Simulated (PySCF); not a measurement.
Isomers of C6H12O2, mass 116.084 u with the commonest isotopes. Computed with PBE0-D3(BJ)/def2-SVP geometry optimisation, gas phase (PySCF). One conformer each, none proved a minimum here; rigid rotors.

Task: Order these by rotational constant A, largest first.
A. `[CH3:1][CH2:2][CH2:3][C:4](=[O:5])[O:6][CH2:7][CH3:8]` with C1–C2–C3–C4 179°, C2–C3–C4–O5 -89°, C3–C4–O6–C7 -177°, C4–O6–C7–C8 -83° (ethyl butyrate)
B. `[CH3:1][C:2](=[O:3])[O:4][CH2:5][CH:6]([CH3:7])[CH3:8]` with C1–C2–O4–C5 -178°, C2–O4–C5–C6 85°, O4–C5–C6–C7 58° (isobutyl acetate)
C. `[CH3:1][CH2:2][C@@H:3]([CH3:4])[CH2:5][C:6](=[O:7])[OH:8]` with C1–C2–C3–C4 64°, C2–C3–C5–C6 71°, C3–C5–C6–O7 8°, C5–C6–O8–H -179°
D. `[CH3:1][CH2:2][CH2:3][O:4][C:5](=[O:6])[CH2:7][CH3:8]` with C1–C2–C3–O4 176°, C2–C3–O4–C5 86°, C3–O4–C5–O6 0°, O4–C5–C7–C8 -177°

Result: D (6078 MHz), A (5534 MHz), B (3994 MHz), C (3401 MHz).

Task: Order these by radius of gyration √(Σ m r²/M), smallest first.
A. `[CH3:1][CH2:2][CH2:3][C:4](=[O:5])[O:6][CH2:7][CH3:8]` with C1–C2–C3–C4 179°, C2–C3–C4–O5 -89°, C3–C4–O6–C7 -177°, C4–O6–C7–C8 -83° (ethyl butyrate)
B. `[CH3:1][CH2:2][C@@H:3]([CH3:4])[CH2:5][C:6](=[O:7])[OH:8]` with C1–C2–C3–C4 64°, C2–C3–C5–C6 71°, C3–C5–C6–O7 8°, C5–C6–O8–H -179°
C. `[CH3:1][C:2](=[O:3])[O:4][CH2:5][CH:6]([CH3:7])[CH3:8]` with C1–C2–O4–C5 -178°, C2–O4–C5–C6 85°, O4–C5–C6–C7 58° (isobutyl acetate)

Result: C (2.150 Å), B (2.194 Å), A (2.326 Å).

Task: Order these by out-of-plane moment Σ m c² = (Ia + Ib − Ic)/2, largest first.
A. `[CH3:1][CH2:2][CH2:3][O:4][C:5](=[O:6])[CH2:7][CH3:8]` with C1–C2–C3–O4 176°, C2–C3–O4–C5 86°, C3–O4–C5–O6 0°, O4–C5–C7–C8 -177°
B. `[CH3:1][CH2:2][CH2:3][C:4](=[O:5])[O:6][CH2:7][CH3:8]` with C1–C2–C3–C4 179°, C2–C3–C4–O5 -89°, C3–C4–O6–C7 -177°, C4–O6–C7–C8 -83°
C. `[CH3:1][CH2:2][C@@H:3]([CH3:4])[CH2:5][C:6](=[O:7])[OH:8]` with C1–C2–C3–C4 64°, C2–C3–C5–C6 71°, C3–C5–C6–O7 8°, C5–C6–O8–H -179° (3-methylvaleric acid)
D. `[CH3:1][C:2](=[O:3])[O:4][CH2:5][CH:6]([CH3:7])[CH3:8]` with C1–C2–O4–C5 -178°, C2–O4–C5–C6 85°, O4–C5–C6–C7 58° (isobutyl acetate)

Result: D (36.25 u·Å²), C (29.52 u·Å²), B (27.95 u·Å²), A (25.42 u·Å²).

```json
{"SMILES": "CCCC(=O)OCC", "point group": "C1", "Ia (u·Å²)": "91.32", "Ib (u·Å²)": "564.80", "Ic (u·Å²)": "600.22", "κ": "-0.98", "μa (D)": "0.14", "μb (D)": "1.70", "μc (D)": "0.23"}
{"SMILES": "CC(=O)OCC(C)C", "point group": "C1", "Ia (u·Å²)": "126.55", "Ib (u·Å²)": "446.44", "Ic (u·Å²)": "500.48", "κ": "-0.92", "μa (D)": "0.42", "μb (D)": "1.50", "μc (D)": "0.61"}
{"SMILES": "CC[C@@H](C)CC(=O)O", "point group": "C1", "Ia (u·Å²)": "148.60", "Ib (u·Å²)": "439.70", "Ic (u·Å²)": "529.25", "κ": "-0.84", "μa (D)": "0.36", "μb (D)": "1.09", "μc (D)": "0.71"}
{"SMILES": "CCCOC(=O)CC", "point group": "C1", "Ia (u·Å²)": "83.14", "Ib (u·Å²)": "579.57", "Ic (u·Å²)": "611.88", "κ": "-0.98", "μa (D)": "0.47", "μb (D)": "1.49", "μc (D)": "0.42"}
```

Cost: 4 timed runs behind this (PBE0-D3(BJ)/def2-SVP geometry optimisation; inputs of 20 atoms) needed 59 s to 3.3 min of wall time each, on one thread of Arm Neoverse V1 (where recorded). Some hosts were shared with other jobs.
